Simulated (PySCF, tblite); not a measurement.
Isomers of C3H5F2O2Si (doublet state). Calculated harmonic vibrations of the isolated species, GFN2-xTB (tblite), most abundant isotopes, no scaling. This tight-binding method is rough: wavenumbers can miss measured ones by several per cent, in bad cases by 10 to 20. Modes of hydrogen on silicon can be 10 to 20 % off. One conformer each. Open shells enter through the occupations alone, without spin polarisation, and single modes of such species can be off by tens of per cent.

Electronic energies: B3LYP/pcH-1 single points on the GFN2-xTB geometries (PySCF, gas phase).

| SMILES | electronic energy, lowest = 0 (kJ/mol) |
| --- | --- |
| FC(F)O/[C]=C\O[SiH3] | 54.4 |
| F[C](F)O/C=C\O[SiH3] | 0.0 |
| FC(F)O/C=[C]\O[SiH3] | 31.9 |

Problem. How do GFN2-xTB zero-point energies change the relative energies?

Solution. 
```json
{"SMILES": "F[C](F)O/C=C\\O[SiH3]", "ZPE (kJ/mol)": "193.1", "of it from modes above 1550 cm⁻¹": "87.8", "electronic (kJ/mol)": "0.0", "with ZPE, lowest = 0 (kJ/mol)": "0.0", "lowest mode (cm⁻¹)": "39", "rings": "0"}
{"SMILES": "FC(F)O/C=[C]\\O[SiH3]", "ZPE (kJ/mol)": "192.0", "of it from modes above 1550 cm⁻¹": "87.9", "electronic (kJ/mol)": "31.9", "with ZPE, lowest = 0 (kJ/mol)": "30.8", "lowest mode (cm⁻¹)": "37", "rings": "0"}
{"SMILES": "FC(F)O/[C]=C\\O[SiH3]", "ZPE (kJ/mol)": "191.8", "of it from modes above 1550 cm⁻¹": "86.7", "electronic (kJ/mol)": "54.4", "with ZPE, lowest = 0 (kJ/mol)": "53.0", "lowest mode (cm⁻¹)": "16", "rings": "0"}
```

The zero-point energies span 1.3 kJ/mol, from `FC(F)O/[C]=C\O[SiH3]` to `F[C](F)O/C=C\O[SiH3]`. The order is unchanged.

Problem. And how do the electronic energies of GFN2-xTB itself compare?

Solution. `F[C](F)O/C=C\O[SiH3]` 0.0; `FC(F)O/C=[C]\O[SiH3]` 43.6; `FC(F)O/[C]=C\O[SiH3]` 67.3 kJ/mol, lowest = 0. Against the energies above, taken from the same isomer `F[C](F)O/C=C\O[SiH3]`, the largest difference is 12.9 kJ/mol.

Wall times with 13 atoms in the input: PySCF (3 runs), 62 s to 2 min each. They ran on one thread of Arm Neoverse N1 or Arm Neoverse V2. Each time covers all that its run computed. The hosts were shared with other jobs, which can slow a run.
